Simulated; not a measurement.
Consider the formal exchange of groups at the Se–B bond: `CB[Se]CF` + SiH₄ → `FC[Se][SiH3]` + `BC`.

Isolated molecules relaxed with PBE0-D4/def2-TZVP; ΔE leaves out vibrations. CCSD(T)/CBS is the MP2 limit (def2-TZVPP, def2-QZVPP) plus CCSD(T) − MP2 in def2-TZVPP, frozen cores. This one scheme is used for every species. For Se outer-core shells are correlated without core-valence functions, which leaves a few kJ/mol of doubt a bond. Scalar relativity is left out up to krypton. One conformer a species, not always the lowest.

`CB[Se]CF`:

Cartesian coordinates in Å:
```
C 2.097 -0.161 -0.571
B 0.613 0.188 -0.259
Se -0.490 -1.005 0.752
C -2.170 -0.012 0.734
F -2.984 -0.430 -0.284
H 2.749 0.639 -0.200
H 2.451 -1.111 -0.169
H 2.242 -0.171 -1.658
H 0.106 1.209 -0.625
H -2.677 -0.191 1.682
H -1.939 1.045 0.598
```

SiH₄:

Cartesian coordinates in Å:
```
Si 0.000 0.000 0.000
H 1.089 -0.144 -0.998
H -1.314 -0.098 -0.684
H 0.113 1.321 0.668
H 0.112 -1.079 1.014
```

`FC[Se][SiH3]`:

```xyz
9

F    -1.067   -0.545    1.801
C    -1.396   -0.619    0.475
Se    0.063   -1.311   -0.621
Si    1.365    0.557   -0.530
H    -1.673    0.377    0.127
H    -2.224   -1.318    0.352
H     2.388    0.394   -1.592
H     0.515    1.747   -0.798
H     2.029    0.718    0.786
```

`BC`:

```xyz
7

B    -0.170   -0.732    0.456
C     0.206    0.536   -0.349
H    -0.514   -1.736   -0.100
H    -0.190   -0.716    1.655
H     0.573    0.352   -1.361
H    -0.762    1.056   -0.472
H     0.857    1.241    0.170
```

```tsv
level	ΔE (kJ/mol)
MP2/def2-QZVPP	40.6
HF/CBS(def2)	26.5
```

Q: What does CCSD(T)/CBS give? (Estimate.)

A: The calculation gave: +39.9 kJ/mol. The listed levels differ from it by 0.7, -13.4 kJ/mol.

Largest T1 diagnostic among the species: 0.012.

In def2-TZVPP, CCSD(T) changes the Hartree–Fock value by +17.7 kJ/mol (the triples alone add +3.1 kJ/mol) and MP2 changes it by +16.4 kJ/mol. From PBE to PBE0 (25 % exact exchange), in def2-TZVPP and without D4, ΔE moves by −4.2 kJ/mol.

CCSD(T)/CBS has its own doubt, a few kJ/mol and more with outer-core shells, so smaller differences from it don't rank the levels.

Wall times of runs on species here (5 to 11 atoms): PBE0-D4/def2-TZVPP single point (4 runs), 0.45 to 3.7 s each on 2 to 4 threads; CCSD(T)/def2-QZVPP single point (2 runs), 6.5 to 12 s each on 2 threads, plus one NVIDIA H100 GPU for one of the runs; PBE0-D4/def2-TZVP relaxation (4 runs), 2 to 36 s each on 2 to 4 threads; MP2/def2-QZVPP single point (2 runs), 15 to 31 s each on 4 threads; PBE0-D4/def2-TZVP vibrational analysis (2 runs), 9 to 38 s each on 2 threads; CCSD(T)/def2-TZVPP single point (4 runs), 1 s to 5.4 min each on 2 to 4 threads. They ran on AMD EPYC 7B13 or Arm Neoverse V1 (where recorded). Some hosts and some GPUs were shared with other jobs. The program was a development build.
